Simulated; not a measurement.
Reactions of `O=C([SiH3])O[SiH2]F`.

Computed with an electronic-structure code on PBE0-D4/def2-TZVP structures; ΔE is electronic, products minus reactants. CBS: MP2 limit from def2 TZ/QZ plus the TZ coupled-cluster correction, frozen cores. This one scheme is used for every species, atoms too. No spin–orbit coupling; open shells (•) take unrestricted orbitals. Spin–orbit coupling would lower the free atoms: a little for C, F, O, Si. Elements past krypton have def2 core potentials. For Te outer-core shells are correlated without core-valence functions, so the limit isn't a true one: a few kJ/mol of doubt a bond, and 10 to 20 or more in all where bonds break to atoms. Each species was taken in one conformer, which may not be the lowest.

**Question.** Order these by ΔE at CCSD(T)/CBS, lowest first. (Estimate.)
A. `O=C([SiH3])O[SiH2]F` + `CC[SiH2]F` → `F[SiH2]C[SiH3]` + `CC(=O)O[SiH2]F`
B. `O=C([SiH3])O[SiH2]F` + `[OH][Al]([O][SiH3])[O][SiH3]` → `[SiH3][O][Al]([O][SiH3])[O][SiH3]` + `O=CO[SiH2]F`
C. `O=C([SiH3])O[SiH2]F` → `O=CO[SiH2]F` + `[SiH2]`
D. `O=C([SiH3])O[SiH2]F` + `C=C[SiH3]` → `F[SiH2][SiH3]` + `C=COC(=O)[SiH3]`
E. `O=C([SiH3])O[SiH2]F` + `O[SiH2][TeH]` → `O[SiH]([SiH3])[TeH]` + `O=CO[SiH2]F`
F. `O=C([SiH3])O[SiH2]F` → C• + F• + 5 H• + 2 O• + 2 Si•
G. `O=C([SiH3])O[SiH2]F` + `F/C=C/C(F)F` → `O=C([SiH3])O[SiH3]` + `FC(F)=CC(F)F`
H. `O=C([SiH3])O[SiH2]F` + `C=C=C(O)Cl` → `C=C=C(Cl)O[SiH3]` + `O=CO[SiH2]F`

**Answer.** B (-120.3 kJ/mol), H (-97.1 kJ/mol), A (-60.5 kJ/mol), E (-16.4 kJ/mol), D (+170.8 kJ/mol), G (+211.6 kJ/mol), C (+223.3 kJ/mol), F (+4185.4 kJ/mol).

Largest T1 diagnostic: 0.016, for `O=C([SiH3])O[SiH3]`.

Wall times of runs on species here (3 to 16 atoms): PBE0-D4/def2-TZVP relaxation (18 runs), 1.3 s to 2.2 min each on 2 to 8 threads, plus one NVIDIA H100 GPU for 2 of the runs; PBE0-D4/def2-TZVP vibrational analysis (14 runs), 0.9 s to 4.9 min each on 2 to 8 threads, plus one NVIDIA H100 GPU for 2 of the runs. They ran on various AMD EPYC and Arm Neoverse processors (where recorded). Some hosts and some GPUs were shared, and the program was a development build.
